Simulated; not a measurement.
Results of a calculation; reference values are marked as such.
Ts, 117 electrons, occupied as [Rn] 5f14 6d10 7s2 7p4.5 7d0.5 (fractional occupations, a model configuration). Code: a radial shooting solver on a logarithmic mesh with Libxc functionals. Model: scalar-relativistic Kohn-Sham, r2SCAN, spin-unpolarised, spherical densities, finite nucleus; meta-GGA in the generalised Kohn-Sham scheme; Fermi nuclear charge, rms radius 6.13 fm (estimated from 0.836 A^(1/3) + 0.57 fm).

Normalised radial functions P(r) = r R(r), r in bohr:

r	6s	7d
0.001087	0.1927	0.0000
0.001888	0.2216	0.0000
0.003279	0.2181	0.0000
0.00574	0.1408	0.0002
0.00997	-0.0426	0.0006
0.01745	-0.2696	0.0022
0.03031	-0.2326	0.0062
0.05264	0.2667	0.0116
0.09216	0.2478	0.0066
0.1601	-0.5808	-0.0139
0.278	0.5154	-0.0005
0.4866	-0.0507	0.0209
0.8452	-1.3379	-0.0297
1.48	-0.2954	-0.0172
2.57	-0.0065	0.0640
4.463	0.0000	0.1208
7.813	0.0000	0.1924
13.57	0.0000	0.2620
23.57	0.0000	0.1426
41.26	0.0000	0.0085

6s: eigenvalue -211.63 eV, 5 radial nodes at r = 0.00898, 0.0406, 0.107, 0.233, 0.481 bohr, <r> = 0.824 bohr, 90 % of the charge inside 1.16 bohr. 7d: eigenvalue -0.387 eV, 4 radial nodes at r = 0.111, 0.280, 0.634, 1.69 bohr, <r> = 14.9 bohr, 90 % of the charge inside 22.4 bohr.

The run behind this took 0.19 s (wall time) on one thread (processor not recorded).
